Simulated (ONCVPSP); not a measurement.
Which change was made? (At, ONCV)

```json
{
 "Element": "At (Z = 85)",
 "Generator": "ONCVPSP 4.0.1",
 "Type": "optimised norm-conserving Vanderbilt (ONCV)",
 "Functional": "revPBE",
 "Relativity": "scalar-relativistic",
 "Frozen core": "[Kr] 4d10 4f14",
 "Valence charge": "25",
 "Reference configuration": "5s2 5p6 5d10 6s2 6p5",
 "Partial waves": "5s+6s: rc 1.20 bohr, ncon 4, nbas 7, qcut 8.1 1/bohr, 2 projectors; 5p+6p: rc 1.35 bohr, ncon 4, nbas 8, qcut 8.1 1/bohr, 2 projectors; 5d: rc 1.55 bohr, ncon 5, nbas 10, qcut 8 1/bohr, 1 projector",
 "Local potential": "polynomial inside 1.00 bohr (lpopt 5, dvloc0 4 Ha)",
 "Core correction": "none"
}
```

Cutoffs, loose and tight: the cutoffs (Ha) at which the residual kinetic energy of the hardest occupied pseudo-wave falls to 1 and 0.1 mHa per electron. They do not see the model core or the augmentation charge, which bear on the density cutoff. Test errors are all-electron minus pseudo excitation energies from the reference, over the configurations 5s2 5p6 5d10 6s2 6p4; 5s2 5p6 5d10 6s2 6p3; 5s2 5p6 5d10 6s2 6p2; 5s1 5p6 5d10 6s2 6p5; variants that change the core or the reference have their own tests.

The base gives: outcome: generated; cutoff, loose: 44 Ha; cutoff, tight: 98 Ha; bound ghosts: none; GHOST(+) flags above zero: s; largest test error (meV): -316.

Problem. After one change the result is: outcome: generated; cutoff, loose: 89 Ha; cutoff, tight: 101 Ha; bound ghosts: s; GHOST(+) flags above zero: p; largest test error (meV): -51. Which change was it?
A. core [Xe] 4f14 5d10, valence charge 7; reference 6s1.75 6p5.25; waves now 6s: rc 1.55 bohr, ncon 5, nbas 9, qcut 3.9 1/bohr, 1 projector; 6p: rc 1.90 bohr, ncon 3, nbas 7, qcut 4.1 1/bohr, 2 projectors, debl 3.7 Ha; local potential polynomial inside 1.45 bohr (lpopt 5, dvloc0 3 Ha)
B. s: nbas 8
C. s: nproj 3

Solution. A. The others give: s: nproj 3 → outcome: generated, projector energies reset by the program; cutoff, loose: 44 Ha; cutoff, tight: 98 Ha; bound ghosts: s; GHOST(+) flags above zero: s; largest test error (meV): -316 | s: nbas 8 → outcome: generated; cutoff, loose: 35 Ha; cutoff, tight: 117 Ha; bound ghosts: none; GHOST(+) flags above zero: s; largest test error (meV): -340.

Time and hardware: 4 timed runs behind this took 3.6 to 7 s of wall time each, on one thread (processor not recorded).
